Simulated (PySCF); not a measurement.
C₂H₁₁FSSi₄.
Z-matrix (Å and degrees, GFN2-xTB geometry), rows numbered from 1:
```
F 
C   1  1.4208
Si  2  1.9133  1  105.80
C   2  1.5474  1  107.28  3   122.24
Si  4  1.9286  2  102.41  1    97.58
Si  2  1.9608  1  103.95  3  -132.42
S   6  2.1701  2  115.53  1   146.71
Si  7  2.1434  6  106.22  2   -71.91
H   3  1.4626  2  108.09  1   -58.42
H   3  1.4637  2  106.72  1  -179.07
H   3  1.4614  2  108.32  1    61.73
H   4  1.0902  2  109.99  1  -143.30
H   4  1.0891  2  109.98  1   -26.06
H   5  1.4666  4  113.36  2  -106.69
H   5  1.4655  4  113.18  2   130.06
H   6  1.4652  2  109.49  1    28.23
H   8  1.4564  7  108.03  6    92.54
H   8  1.4577  7  108.38  6   -28.54
H   8  1.4540  7  103.77  6  -147.72
```

NICS = −σ at a ghost point: NICS(0) at the centroid of the ring atoms, NICS(1) 1 Å to either side along the normal of their mean plane, zz for the tensor component along that normal. Level: GIAO PBE0/pcSseg-1 (PySCF, non-relativistic, gas phase) on the GFN2-xTB geometry, one conformer.

Ring bond lengths (Å), with Mayer bond orders in brackets: C2–C4 1.547 (0.98), C4–Si5 1.929 (0.90), Si5–Si6 2.329 (0.90), Si6–C2 1.961 (0.77).

Task: Give the NICS values of each ring in ppm.

Result: 
```csv
ring,type,NICS(0),"NICS(1), two faces","NICS(1)zz, two faces",rms pucker (Å),"centre to ring atoms, mean (Å)"
C2–C4–Si5–Si6,4-membered ring with 2 Si; formal bonds all single,3.3,-0.8 / 0.5,7.2 / 7.7,0.07,1.36
```

Task: What do they say, and how far can they be read as aromaticity?

Result: 
- C2–C4–Si5–Si6: mean NICS(1)zz 7.4 ppm, deshielded. C2, C4, Si5, Si6 have four or more neighbours, so the value isn't read as a sign of a π ring current.

Task: What is the mean of the two in-plane components of NICS at the first NICS(1) probe listed for ring C2–C4–Si5–Si6, 1 Å off the ring?

Result: The isotropic value is a third of the trace: (3 × -0.8 − (7.2))/2 = -4.8 ppm.

Task: List the ring angles and the Hirshfeld charges of the ring atoms.

Result: 
- C2–C4–Si5–Si6: C2 100.0° (-0.071 e), C4 102.4° (-0.171 e), Si5 78.1° (+0.261 e), Si6 78.2° (+0.233 e); sum 358.7° against 360° for a flat convex ring.

The PBE0/pcSseg-1 NMR shielding run behind this (19 atoms in its input) took 62 s on one thread of Arm Neoverse V2, with a peak memory of 1.1 GiB. The machine was shared, so the time is rough.
